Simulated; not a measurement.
Two members of one family (Series MgMeX), computed with an electronic-structure code in the gas phase. The two geometries come from different levels. Binding counts from free atoms in the multiplicity of their measured ground term, without zero-point energy. The structures are stationary points that may keep the symmetry of their start.

First: MgMe(SMe) (singlet, charge 0, PBE-D4/def2-SVP geometry).

```xyz
10

Mg    0.8893   -0.1403    0.0927
C     1.6130   -2.1026   -0.0724
H     1.4742   -2.5072   -1.0969
H     1.0967   -2.7913    0.6291
H     2.6987   -2.1521    0.1577
S     0.1418    2.0629    0.2643
C    -1.6873    1.9087    0.0415
H    -1.9661    1.3187   -0.8545
H    -2.0843    2.9333   -0.0956
H    -2.1758    1.4698    0.9340
```

```tsv
level	HOMO (eV)	LUMO (eV)	gap (eV)	binding per atom (eV)
PBE-D4/def2-SVP	-5.04	-1.44	3.61	3.50
PBE-D4/def2-TZVP	-5.16	-1.59	3.56	3.49
revPBE-D4/def2-TZVP	-5.10	-1.49	3.61	3.42
PBE0-D4/def2-SVP	-6.24	-0.79	5.45	3.46
r2SCAN0-D4/def2-TZVP	-6.48	-0.70	5.78	3.42
```

Second: MgMe(SeMe) (singlet, charge 0, PBE0-D4/def2-SVP geometry).

Cartesian coordinates in Å:
```
Mg 0.279 0.065 -0.931
C 1.432 1.738 -1.410
H 2.462 1.653 -1.023
H 1.003 2.666 -0.993
H 1.507 1.878 -2.502
Se -1.068 -1.898 -0.385
C -1.352 -1.555 1.537
H -0.402 -1.501 2.084
H -1.926 -2.407 1.923
H -1.934 -0.639 1.700
```

Estimate how these quantities change from the first to the second (second minus first).


| level | Δ HOMO (eV) | Δ LUMO (eV) | Δ gap (eV) | Δ binding per atom (eV) |
| --- | --- | --- | --- | --- |
| PBE-D4/def2-SVP | 0.13 | 0.03 | -0.10 | -0.06 |
| PBE-D4/def2-TZVP | 0.11 | 0.01 | -0.10 | -0.06 |
| revPBE-D4/def2-TZVP | 0.12 | 0.01 | -0.11 | -0.06 |
| PBE0-D4/def2-SVP | 0.20 | 0.02 | -0.19 | -0.06 |
| r2SCAN0-D4/def2-TZVP | 0.19 | -0.01 | -0.20 | -0.05 |

Run times: 18 timed runs behind this (inputs of 10 atoms) needed 0.85 to 43 s of wall time each (median 4.6 s), on 4 threads of Arm Neoverse V2 or Intel Xeon at 2.5 GHz. Of these: PBE-D4/def2-SVP single point (2 runs), 0.85 to 3.2 s each; revPBE-D4/def2-TZVP single point (2 runs), 1.4 to 5.6 s each; r2SCAN0-D4/def2-TZVP single point (2 runs), 3.6 to 10 s each; PBE-D4/def2-SVP relaxation, 43 s. Each time covers all that its run computed. The hosts were shared, so the times are rough. The program was a development build.
